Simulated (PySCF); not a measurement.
Method: B3LYP-D3(BJ)/def2-TZVP // BP86-D3(BJ)/def2-SVP in PySCF. Isolated molecules, 0 K electronic values unless said otherwise. One relaxed conformer stands for a flexible species; it need not be the lowest. B3LYP has the VWN-RPA correlation part, as in Gaussian. 

Reference species: [Zn(CH3)2] (neutral, multiplicity 1).

```yaml
charge on the central atom (Mulliken): 0.39 e
coordination_number: 2
LUMO: -0.10 eV
charge on the central atom (meta-Löwdin): 1.04 e
```

Changed species: [Zn(N(CH3)2)2] (2 of 2 CH3 replaced by N(CH3)2; the reference has 0 of 2 CH3 replaced by N(CH3)2).

Question: What does the change do to the charge on the central atom (Mulliken), coordination number, LUMO and charge on the central atom (meta-Löwdin)?

Answer: the charge on the central atom (Mulliken) falls by 0.21 e, to 0.18 e; the coordination number stays essentially unchanged; the LUMO drops by 0.45 eV, to -0.55 eV; the charge on the central atom (meta-Löwdin) increases by 0.08 e, to 1.12 e.
